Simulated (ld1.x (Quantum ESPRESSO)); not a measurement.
**Logarithmic derivatives: Sm, PAW**

ld1.x (Quantum ESPRESSO) 7.5 input, shortened:

```
&input
   title='Sm', zed=62., rel=1, dft='PZ', iswitch=3,
   config='[Xe] 4f5 5d0 6s0 6p0'
 /
 &inputp
   pseudotype=3, lpaw=.true., tm=.true., lloc=-1, rcloc=2.25,
   nlcc=.false.,
   which_augfun='BESSEL', rmatch_augfun=0.80
 /
8
5S  1  0   2.00   0.00  1.70  2.15  0.0
6S  2  0   0.00   0.00  1.70  2.15  0.0
5P  2  1   6.00   0.00  2.15  2.70  0.0
6P  3  1   0.00   0.00  2.15  2.70  0.0
5D  3  2   0.00   0.00  2.50  2.95  0.0
5D  3  2   0.00   0.10  2.50  2.95  0.0
4F  4  3   5.00   0.00  0.90  0.95  0.0
4F  4  3   0.00  -0.95  0.90  0.95  0.0
 &test
   configts(1)='4f5 5s2 5p6 5d0 6s0 6p0'
 /
```

The phase is arctan(r·u′/u) with u = r·R(r), unwrapped; energies in Ry, scanned from -7 to 5 Ry. A pole is an energy at which the radial function vanishes at the test radius. The pseudo phase is shifted by a multiple of π to meet the all-electron one at the reference energy, and phase errors are pseudo minus all-electron; the curves can meet again beyond the range given. Levels narrower than the energy grid can be missing from the lists of poles.

| channel | radius (bohr) | reference energy (Ry) | poles, all-electron | poles, pseudo | unbroken range about the reference energy with phases within 0.05 rad | phase error 1 Ry above the reference energy (rad) |
| --- | --- | --- | --- | --- | --- | --- |
| s | 3.21 | -1.61 | -5.22, 0.02 | -5.22, 0.04 | below 2.2 | +0.001 |
| p | 3.21 | -1.23 | -3.62, 1.14 | -5.48, -3.62, 1.11 | -5.4 to 3.5 | -0.003 |
| d | 3.21 | -1.81 | -1.43, 3.13 | -1.46, 2.98 | above -1.8 | -0.007 |
| f | 3.21 | -2.41 | -2.39, 1.04 | -2.39, 1.04 | below 2.8 | +0.000 |

The ghost test of this file was not conclusive. Its overlap operator is not positive definite in a basis up to 400 Ry (lowest eigenvalue s -0.21, p -0.22, d -0.99), so the file is unfit for use: the generalised eigenproblem breaks down once the basis is large enough, and its test numbers describe a broken file.

Phases in the d channel:

```tsv
E (Ry)	all-electron	pseudo
-7.00	1.436	1.438
-6.74	1.433	1.434
-6.48	1.429	1.431
-6.22	1.425	1.427
-5.96	1.420	1.422
-5.70	1.415	1.418
-5.44	1.410	1.413
-5.18	1.404	1.407
-4.92	1.397	1.400
-4.66	1.389	1.393
-4.40	1.380	1.384
-4.14	1.369	1.374
-3.88	1.356	1.362
-3.62	1.340	1.347
-3.36	1.319	1.328
-3.10	1.290	1.302
-2.84	1.246	1.264
-2.58	1.171	1.198
-2.32	0.999	1.054
-2.06	0.280	0.458
-1.80	-1.171	-1.171
-1.54	-1.510	-1.522
-1.28	-1.632	-1.643
-1.02	-1.707	-1.716
-0.76	-1.771	-1.778
-0.50	-1.841	-1.845
-0.24	-1.932	-1.934
0.02	-2.078	-2.078
0.28	-2.365	-2.367
0.54	-3.002	-3.027
0.80	-3.799	-3.841
1.06	-4.207	-4.240
1.32	-4.394	-4.419
1.58	-4.497	-4.517
1.84	-4.561	-4.580
2.10	-4.607	-4.623
2.36	-4.641	-4.656
2.62	-4.669	-4.683
2.88	-4.693	-4.705
3.14	-4.713	-4.724
3.40	-4.733	-4.742
3.66	-4.751	-4.759
3.92	-4.770	-4.776
4.18	-4.790	-4.793
4.44	-4.811	-4.810
4.70	-4.837	-4.829
4.96	-4.868	-4.849
```

The calculation behind this took 1.5 s of wall time on one thread (processor not recorded).
